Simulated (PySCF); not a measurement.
Compound: C5H10O3S.
Structure used (PBE0-D3(BJ)/def2-SVP), in Å, numbered top down from 1:
```
atom  x, y, z in Å
C1     2.2396   -0.2386    0.6452
C2     0.7514   -0.2177    0.3364
C3     0.4667    0.2468   -1.0851
C4    -0.9880    0.2924   -1.5231
C5    -1.9541    0.9966   -0.5681
O6    -2.4404    0.0024    0.3086
S7    -2.4723   -1.5250   -0.3835
O8    -1.6763   -2.3803    0.4865
O9    -1.5629   -1.0089   -1.6807
H10    2.7770   -0.9273   -0.0266
H11    2.6943    0.7588    0.5257
H12    2.4292   -0.5687    1.6774
H13    0.2353    0.4401    1.0569
H14    0.3188   -1.2181    0.4905
H15    0.8762    1.2633   -1.2321
H16    1.0014   -0.3996   -1.8018
H17   -1.0452    0.7577   -2.5191
H18   -2.7912    1.4595   -1.1186
H19   -1.4552    1.7680    0.0365
```

Level of theory: PBE0-D3(BJ)/def2-SVP geometry optimisation, gas phase (PySCF 2.14.0).

Masses are those of the commonest isotopes; rigid-rotor values at the optimised geometry. The values belong to one conformer with, in the numbering `[CH3:1][CH2:2][CH2:3][C@@H:4]1[CH2:5][O:6][S@:7](=[O:8])[O:9]1`, C1–C2–C3–C4 179°, C2–C3–C4–C5 49°, C3–C4–C5–O6 -90°, C4–C5–O6–S7 -29°, C5–O6–S7–O8 123°, O6–S7–O9–C4 11°.

**Question.** What are A, B and C (cm⁻¹)?

**Answer.** Ia = 233.31, Ib = 469.75, Ic = 555.18 u·Å²; 505379 MHz·u·Å²/I gives 2166, 1076 and 910.3 MHz, that is A = 0.07225, B = 0.03589, C = 0.03036 cm⁻¹.

**Question.** What kind of rotor is it?

**Answer.** An asymmetric top; Ray's κ = -0.736.

**Question.** Is it planar, by Δ = Ic − Ia − Ib?

**Answer.** Not planar: Δ = Ic − Ia − Ib = -147.88 u·Å². For a rigid frame Δ = −2 Σ m c², so Σ m c² = 73.94 u·Å² lies off the ab plane: 10.80 from hydrogen and 63.13 from heavier atoms. The atom farthest from that plane is 1.61 Å away.

**Question.** Give the other two planar moments, Paa and Pbb, and the rms extents of the mass along the axes.

**Answer.** Paa = Σ m a² = (Ib + Ic − Ia)/2 = 395.81 and Pbb = Σ m b² = (Ia + Ic − Ib)/2 = 159.38 u·Å². With the mass M = 150.04 u, the rms extents √(P/M) along a, b and c are 1.62, 1.03, 0.70 Å.

**Question.** List the rotational levels J(Ka,Kc) to J = 3 (MHz).

**Answer.** Above 0(0,0):
J = 1: 1(0,1) 1986, 1(1,1) 3076, 1(1,0) 3242
J = 2: 2(0,2) 5941, 2(1,2) 6883, 2(1,1) 7380, 2(2,1) 10651, 2(2,0) 10668
J = 3: 3(0,3) 11831, 3(1,3) 12583, 3(1,2) 13575, 3(2,2) 16609, 3(2,1) 16695, 3(3,1) 22484, 3(3,0) 22486
Those of J = 1 are B + C, A + C and A + B.

**Question.** Which lines would a microwave search look for?

**Answer.** The dipole components are |μa| = 0.79 D, |μb| = 3.56 D, |μc| = 0.12 D. The squared components, which scale the intensities, stand as 0.05 : 1.00 : 0.00 (a : b : c). Some lines, for components of 0.1 D or more:

```csv
type,branch,"J(Ka,Kc)",MHz,lower level (cm⁻¹)
c,Q,"4(1,4) ← 4(0,4)",553,0.654
b,R,"1(1,1) ← 0(0,0)",3076,0.000
c,Q,"5(4,2) ← 5(3,2)",8141,1.350
a,R,"5(1,5) ← 4(1,4)",9452,0.673
a,R,"5(4,2) ← 4(4,1)",9969,1.289
a,R,"5(1,4) ← 4(1,3)",10256,0.728
c,Q,"5(5,1) ← 5(4,1)",10521,1.622
b,Q,"5(5,0) ← 5(4,1)",10521,1.622
c,R,"5(2,3) ← 4(1,3)",13172,0.728
b,R,"4(4,0) ← 3(3,1)",16159,0.750
```

**Question.** Estimate the classical rotational partition function at 10 K, 50 K and 200 K.

**Answer.** Point group C1, symmetry number σ = 1; q = (√π/σ)·√((kT/h)³/(ABC)), k/h = 20836.6 MHz/K: 3660 at 10 K, 40900 at 50 K, 327000 at 200 K.

Not checked by PBE0-D3(BJ)/def2-SVP frequencies. No vibrational averaging or centrifugal distortion is included, and the geometry carries the error of its method. A rigid rotor knows nothing of internal rotation, which can split or shift real lines.

The PBE0-D3(BJ)/def2-SVP geometry optimisation behind this (19 atoms in its input) took 3.3 min of wall time on one thread (processor not recorded).
